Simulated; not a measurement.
The numbers below are computed, except where a source is named.
Cr, 24 electrons, occupied as [Ar] 3d5 5s1 (not the ground configuration). Code: a radial shooting solver on a logarithmic mesh with Libxc functionals. Model: non-relativistic Kohn-Sham, PBE, spin-unpolarised, spherical densities, point nucleus.

Unscreened Slater integrals over Kohn-Sham orbitals (hartree). Empty in this configuration: 4s.

F0(5s,5s): 0.098716
F0(5s,3d): 0.13190
G2(5s,3d): 0.0048316
F0(5s,3p): 0.13360
G1(5s,3p): 0.0023811
F0(5s,3s): 0.13380
G0(5s,3s): 0.0016824
F0(5s,4s): 0.12477
G0(5s,4s): 0.0070048
F0(3d,3d): 0.67038
F2(3d,3d): 0.29488
F4(3d,3d): 0.18073
F0(3d,3p): 0.77836
F2(3d,3p): 0.35284
G1(3d,3p): 0.43773
G3(3d,3p): 0.26101
F0(3d,3s): 0.79737
G2(3d,3s): 0.32671
F0(3d,4s): 0.35378
G2(3d,4s): 0.058062
F0(3p,3p): 0.93195
F2(3p,3p): 0.46536
F0(3p,3s): 0.95909
G1(3p,3s): 0.63555
F0(3p,4s): 0.36891
G1(3p,4s): 0.020924
F0(3s,3s): 0.98892
F0(3s,4s): 0.37062
G0(3s,4s): 0.014681
F0(4s,4s): 0.28412

Derived for the open shells (J is the average intra-shell exchange parameter used in DFT+U). 3d: Racah B = F2/49 - 5 F4/441 = 0.003969 hartree, C = 35 F4/441 = 0.01434 hartree, C/B = 3.61, F4/F2 = 0.613, J = (F2 + F4)/14 = 0.03397 hartree.

Run time: the run behind this took 0.08 s on one thread (processor not recorded).
